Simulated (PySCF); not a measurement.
Family: para-carborane with X on both carbons. All species are isolated molecules in the gas phase. Each species was relaxed from one start; no search for lower structures was made at this level.

Method: CAM-B3LYP-D3(BJ)/def2-SVP // PBE0-D3(BJ)/def2-SVP run with PySCF. 

```
species                                         HOMO (eV)  S1 oscillator strength
----------------------------------------------  ---------  ----------------------
X = H (1,12-H2-para-carborane)                     -10.29                   0.000
X = (SH) (1,12-(SH)2-para-carborane)                -8.70                   0.000
X = (NH2) (1,12-(NH2)2-para-carborane)              -8.84                   0.000
X = (ethynyl) (1,12-(ethynyl)2-para-carborane)        [?]                   0.000
X = (CN) (1,12-(CN)2-para-carborane)               -11.19                     [?]
```

**Question.** Complete the blanks.

**Answer.** 
- X = (ethynyl) (1,12-(ethynyl)2-para-carborane), HOMO (eV): -9.41
- X = (CN) (1,12-(CN)2-para-carborane), S1 oscillator strength: 0.000
